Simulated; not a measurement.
A set of 12 reactions (carbene extrusion), with CCSD(T)/CBS values in kJ/mol:

| reaction | ΔE |
| --- | --- |
| `CB([SiH3])Cl` → `[SiH3]BCl` + `[CH2]` (triplet) | 490.3 |
| `CC1CCCCC1` → `C1CCCCC1` + `[CH2]` (triplet) | 469.7 |
| `CC(I)CF` → `CC(F)I` + `[CH2]` (triplet) | 439.1 |
| `CC(=O)CC(=O)CC(C)C` → `CC(=O)CC(=O)C(C)C` + `[CH2]` (triplet) | 436.2 |
| `NB(O)CO` → `[CH2]` (triplet) + `NB(O)O` | 261.9 |
| `[CH3][Ge]([OH])([OH])[F]` → `[CH2]` (triplet) + `[OH][GeH]([OH])[F]` | 488.1 |
| `C[CH](S)[SbH2]` → `[CH2]` (triplet) + `S[CH2][SbH2]` | 441.1 |
| `COC(C)=N` → `[CH2]` (triplet) + `CC(=N)O` | 390.7 |
| `C=C=C(F)CN` → `C=C=C(N)F` + `[CH2]` (triplet) | 418.3 |
| `B[SiH](F)OC` → `[CH2]` (triplet) + `B[SiH](O)F` | 381.4 |
| `C[O][Al]([OH])[OH]` → `[CH2]` (triplet) + `[OH][Al]([OH])[OH]` | 371.9 |
| `CSCS[SiH3]` → `[CH2]` (triplet) + `[SiH3]SCS` | 439.4 |

Program: an electronic-structure code. Geometries: PBE0-D4/def2-TZVP. ΔE: electronic, gas phase. CCSD(T)/CBS is the MP2 limit (def2-TZVPP, def2-QZVPP) plus CCSD(T) − MP2 in def2-TZVPP, frozen cores. This one scheme is used for every species. Functionals use def2-TZVPP. B3LYP here is the variant with VWN-RPA as its local correlation; programs differ in this. Triplets are unrestricted, without spin–orbit coupling. def2 core potentials past Kr. For Ge, I, Sb outer-core shells are correlated without core-valence functions, which leaves a few kJ/mol of doubt a bond. Scalar relativity is left out up to krypton. One conformer a species, not always the lowest.

(1) Give the mean, mean absolute and largest difference (level minus CCSD(T)/CBS, kJ/mol) for: PBE-D4, r2SCAN-D4, PBE0-D4, B3LYP-D4, ωB97M-V, PBE, r2SCAN, PBE0, MP2/def2-TZVPP, CCSD/def2-TZVPP, MP2/def2-QZVPP, SCS-MP2/def2-QZVPP, MP2/CBS(def2), CCSD/CBS(def2). (An estimate is asked.)

The largest T1 diagnostic in the set is 0.014, for `CC(=O)CC(=O)C(C)C` (customary mark 0.02).

CCSD(T)/CBS is a level of theory with its own doubt, and the functionals carry their triple-zeta basis error, so these figures describe this set and don't rank the functionals.

Results:

(1) Computed: 
| level | mean | mean absolute | largest |
| --- | --- | --- | --- |
| PBE-D4 | 5.7 | 6.8 | 17.0 |
| r2SCAN-D4 | -23.5 | 23.5 | -32.1 |
| PBE0-D4 | -3.2 | 4.0 | -10.0 |
| B3LYP-D4 | -7.1 | 7.4 | -13.4 |
| ωB97M-V | 2.1 | 2.6 | 6.1 |
| PBE | -1.4 | 5.1 | -11.6 |
| r2SCAN | -25.5 | 25.5 | -33.9 |
| PBE0 | -9.3 | 9.3 | -15.3 |
| MP2/def2-TZVPP | 0.9 | 2.5 | -5.1 |
| CCSD/def2-TZVPP | -22.7 | 22.7 | -27.3 |
| MP2/def2-QZVPP | 7.4 | 7.4 | 11.1 |
| SCS-MP2/def2-QZVPP | 9.6 | 9.6 | 11.4 |
| MP2/CBS(def2) | 12.2 | 12.2 | 16.4 |
| CCSD/CBS(def2) | -11.5 | 11.5 | -13.3 |

Wall times of runs on species here (3 to 24 atoms): PBE-D4/def2-TZVPP single point (25 runs), 0.5 to 16 s each on 2 to 5 threads, plus one NVIDIA H100 GPU for 4 of the runs; r2SCAN-D4/def2-TZVPP single point (25 runs), 0.91 to 16 s each on 2 to 5 threads, plus one NVIDIA H100 GPU for 4 of the runs; MP2/def2-QZVPP single point (22 runs), 4.6 to 53 s each on 2 to 5 threads, plus one NVIDIA H100 GPU for 4 of the runs; PBE0-D4/def2-TZVP vibrational analysis (17 runs), 1.9 s to 7.9 min each on 2 to 4 threads. They ran on various AMD EPYC, Arm Neoverse and Intel Xeon processors (where recorded). Some hosts and some GPUs were shared, so the times are rough. The program was a development build.
